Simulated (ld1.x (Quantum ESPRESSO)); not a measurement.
**Scattering properties, PAW potential for neodymium**

```json
{"Element": "neodymium", "Generator": "ld1.x (Quantum ESPRESSO) 7.5", "Type": "PAW", "Functional": "PBE", "Relativity": "scalar-relativistic", "Frozen core": "[Xe]", "Valence charge": "6", "Reference configuration": "4f4 5d0 6s0 6p0 (charge +2)", "Partial waves": "6s (bound, empty): rcut 2.95, rcutus 3.60 bohr; 6s channel at 2.9 Ry: rcut 2.95, rcutus 3.60 bohr; 6p (bound, empty): rcut 3.65, rcutus 4.05 bohr; 6p channel at 1.35 Ry: rcut 3.65, rcutus 4.05 bohr; 5d (bound, empty): rcut 1.84, rcutus 1.96 bohr; 5d channel at -0.1 Ry: rcut 1.84, rcutus 1.96 bohr; 4f (bound): rcut 1.20, rcutus 1.50 bohr; 4f channel at -0.6 Ry: rcut 1.20, rcutus 1.50 bohr", "Local potential": "all-electron potential smoothed inside 1.20 bohr (lloc = -1)", "Core correction": "Bessel-smoothed model core, default radius (core density twice the valence density)", "Augmentation charge": "BG, radius 1.00 bohr"}
```

The phase is arctan(r·u′/u) with u = r·R(r), unwrapped; energies in Ry, scanned from -3 to 5 Ry. A pole is an energy at which the radial function vanishes at the test radius. The pseudo phase is shifted by a multiple of π to meet the all-electron one at the reference energy, and phase errors are pseudo minus all-electron; the curves can meet again beyond the range given. Levels narrower than the energy grid can be missing from the lists of poles. n/a: not evaluated, since a narrow level or a reset projector energy made the automatic matching unsafe.

Task: For each channel, where are the poles, and over which energies does the pseudopotential scatter like the atom?

Result:

```json
{"channel": "s", "radius (bohr)": "4.42", "reference energy (Ry)": "-0.98", "poles, all-electron": "-0.52, 2.56", "poles, pseudo": "-0.52, 2.56", "unbroken range about the reference energy with phases within 0.05 rad": "-2.4 to 0.7", "phase error 1 Ry above the reference energy (rad)": "+0.003"}
{"channel": "p", "radius (bohr)": "4.42", "reference energy (Ry)": "-0.71", "poles, all-electron": "0.09, 3.36", "poles, pseudo": "0.08, 1.77, 3.59", "unbroken range about the reference energy with phases within 0.05 rad": "n/a", "phase error 1 Ry above the reference energy (rad)": "n/a"}
{"channel": "d", "radius (bohr)": "4.42", "reference energy (Ry)": "-1.00", "poles, all-electron": "-0.89, 1.27, 4.78", "poles, pseudo": "-0.89, 1.27, 4.69", "unbroken range about the reference energy with phases within 0.05 rad": "below 2.7", "phase error 1 Ry above the reference energy (rad)": "-0.000"}
{"channel": "f", "radius (bohr)": "4.42", "reference energy (Ry)": "-1.07", "poles, all-electron": "0.65, 3.13", "poles, pseudo": "0.65, 3.13", "unbroken range about the reference energy with phases within 0.05 rad": "n/a", "phase error 1 Ry above the reference energy (rad)": "n/a"}
```

Note: ghost state, extra bound levels that the all-electron valence spectrum of the same l lacks: p at -221.5 eV (s not tested). A true bound ghost makes a file unfit for plane-wave use. Its overlap operator is not positive definite in a basis up to 400 Ry (lowest eigenvalue s -0.28), so the file is unfit for use: the generalised eigenproblem breaks down once the basis is large enough, and its test numbers describe a broken file.

Phases in the d channel:

| E (Ry) | all-electron | pseudo |
| --- | --- | --- |
| -3.00 | 1.418 | 1.418 |
| -2.76 | 1.409 | 1.409 |
| -2.52 | 1.398 | 1.398 |
| -2.28 | 1.383 | 1.383 |
| -2.04 | 1.364 | 1.364 |
| -1.80 | 1.337 | 1.337 |
| -1.56 | 1.291 | 1.291 |
| -1.32 | 1.183 | 1.183 |
| -1.08 | 0.060 | 0.060 |
| -0.84 | -1.629 | -1.629 |
| -0.60 | -1.796 | -1.796 |
| -0.36 | -1.951 | -1.951 |
| -0.12 | -2.297 | -2.297 |
| 0.12 | -3.467 | -3.467 |
| 0.36 | -4.286 | -4.286 |
| 0.60 | -4.515 | -4.515 |
| 0.84 | -4.616 | -4.616 |
| 1.08 | -4.677 | -4.677 |
| 1.32 | -4.721 | -4.722 |
| 1.56 | -4.761 | -4.761 |
| 1.80 | -4.801 | -4.801 |
| 2.04 | -4.850 | -4.851 |
| 2.28 | -4.925 | -4.928 |
| 2.52 | -5.077 | -5.086 |
| 2.76 | -5.609 | -5.663 |
| 3.00 | -7.080 | -7.134 |
| 3.24 | -7.534 | -7.550 |
| 3.48 | -7.670 | -7.679 |
| 3.72 | -7.736 | -7.743 |
| 3.96 | -7.777 | -7.782 |
| 4.20 | -7.805 | -7.811 |
| 4.44 | -7.828 | -7.833 |
| 4.68 | -7.847 | -7.853 |
| 4.92 | -7.864 | -7.872 |

The run behind this took 1.3 s of wall time on one thread (processor not recorded).
